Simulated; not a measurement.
A set of 12 reactions (redistribution), with CCSD(T)/CBS values in kJ/mol:

```
                                                                                               reaction      ΔE
                                 `[F][GaH][SeH]` + `CC(C)NB(F)Cl` → `CC(C)[NH][GaH][F]` + `FB(Cl)[SeH]`   124.5
                                          `[GeH3][SeH]` + `CC[O][SnH3]` → `CC[O][GeH3]` + `[SeH][SnH3]`   -28.9
`C[CH2][Al]([F])[Br]` + `[OH][Mo](=[S])(=[S])[Cl]` → `C[CH2][Al]([Cl])[Br]` + `[OH][Mo]([F])(=[S])=[S]`    43.9
                                  `F[SiH2][SiH](F)Br` + `B[SiH2]BO` → `OB[SiH2][SiH2]F` + `B[SiH](F)Br`   -13.6
                                            `[SiH3][GeH2][SH]` + `BBO` → `[OH][GeH]([SiH3])[SH]` + `BB`    89.0
         `[SiH3]N[SiH](Cl)Cl` + `[OH][GeH2][SiH](O)F` → `O[SiH](F)[SiH](Cl)Cl` + `[OH][GeH2][NH][SiH3]`    58.1
                            `[SiH3]OC([SiH3])S` + `OB(O)O[SiH3]` → `OB([SiH3])O[SiH3]` + `OC(S)O[SiH3]`   191.0
                                    `C[Se]C(F)(F)F` + `[SH][Sn][SH]` → `FC(F)(F)[SeH]` + `C[S][Sn][SH]`    19.9
                                  `C=CBB(C)F` + `BN(C)[SiH2][SiH3]` → `C=CB[SiH2][SiH3]` + `BN(C)B(C)F`   -74.8
              `O[Si](O)(F)O[SiH3]` + `C=C[SiH2][SiH](F)F` → `C=C[SiH2][Si](O)(O)F` + `F[SiH](F)O[SiH3]`    -7.7
                      `[CH3][Sc]([CH3])[Cl]` + `F[SiH2][SnH3]` → `[CH3][Sc]([F])[Cl]` + `C[SiH2][SnH3]`  -124.9
                                    `OC(=S)[TeH]` + `C[SiH2]N[SiH3]` → `C[SiH2][TeH]` + `OC(=S)N[SiH3]`   -81.1
```

Gas-phase electronic energies from the program, PBE0-D4/def2-TZVP geometries. CCSD(T)/CBS adds triple-zeta CCSD(T) − MP2 to the extrapolated MP2 energy (def2 sets, frozen cores). DFT in def2-TZVPP. B3LYP here is the variant with VWN-RPA as its local correlation; programs differ in this. Elements past krypton have def2 core potentials. For Br, Ga, Ge, Mo, Sc, Se, Sn, Te outer-core shells are correlated without core-valence functions, which leaves a few kJ/mol of doubt a bond. Scalar relativity is left out up to krypton. Each species was taken in one conformer, which may not be the lowest. Close contacts that the SMILES don't draw, and that count in the energies: Br···B 2.66 Å in `B[SiH](F)Br`.

**Question.** Give the mean, mean absolute and largest difference (level minus CCSD(T)/CBS, kJ/mol) for: r2SCAN-D4, B3LYP-D4, ωB97X-V, ωB97M-V, r2SCAN, B3LYP, HF/def2-TZVPP, MP2/def2-TZVPP, SCS-MP2/def2-TZVPP, CCSD(T)/def2-TZVPP, HF/def2-QZVPP, MP2/def2-QZVPP, SCS-MP2/def2-QZVPP, CCSD/CBS(def2). (Estimate.)

**Answer.** The program gave:
| level | mean | mean absolute | largest |
| --- | --- | --- | --- |
| r2SCAN-D4 | -4.1 | 5.7 | -15.9 |
| B3LYP-D4 | -1.3 | 3.3 | 9.3 |
| ωB97X-V | -4.0 | 5.9 | -19.2 |
| ωB97M-V | -2.0 | 5.0 | -14.4 |
| r2SCAN | -3.9 | 5.7 | -16.2 |
| B3LYP | -0.2 | 3.9 | 13.4 |
| HF/def2-TZVPP | 2.9 | 11.2 | 28.9 |
| MP2/def2-TZVPP | 1.0 | 4.4 | 22.0 |
| SCS-MP2/def2-TZVPP | 1.6 | 3.7 | 14.1 |
| CCSD(T)/def2-TZVPP | -1.1 | 1.8 | -7.9 |
| HF/def2-QZVPP | 3.8 | 11.2 | 28.4 |
| MP2/def2-QZVPP | 2.0 | 4.4 | 23.8 |
| SCS-MP2/def2-QZVPP | 2.5 | 3.7 | 15.5 |
| CCSD/CBS(def2) | 1.1 | 2.3 | -4.7 |

The largest T1 diagnostic in the set is 0.025, for `[OH][Mo]([F])(=[S])=[S]` (customary mark 0.02).

CCSD(T)/CBS is a level of theory with its own doubt, and the functionals carry their triple-zeta basis error, so these figures describe this set and don't rank the functionals.

Wall-clock times of runs on species here (5 to 15 atoms): PBE0-D4/def2-TZVPP single point (48 runs), 0.75 to 12 s each on 2 to 4 threads, plus one NVIDIA H100 GPU for 4 of the runs; r2SCAN-D4/def2-TZVPP single point (48 runs), 1.4 to 11 s each on 2 to 4 threads, plus one NVIDIA H100 GPU for 4 of the runs; CCSD(T)/def2-QZVPP single point (4 runs), 6.5 to 21 s each on one NVIDIA H100 GPU, with 2 threads; wB97M-V/def2-TZVPP single point (48 runs), 3 to 25 s each on 2 to 4 threads, plus one NVIDIA H100 GPU for 4 of the runs; PBE0-D4/def2-TZVP relaxation (48 runs), 2.6 s to 3.8 min each on 2 to 4 threads, plus one NVIDIA H100 GPU for 5 of the runs; CCSD(T)/def2-TZVPP single point (48 runs), 2.3 s to 19 min each on 2 to 4 threads, plus one NVIDIA H100 GPU for 8 of the runs. They ran on various AMD EPYC, Arm Neoverse and Intel Xeon processors (where recorded). Some hosts and some GPUs were shared, and the program was a development build.
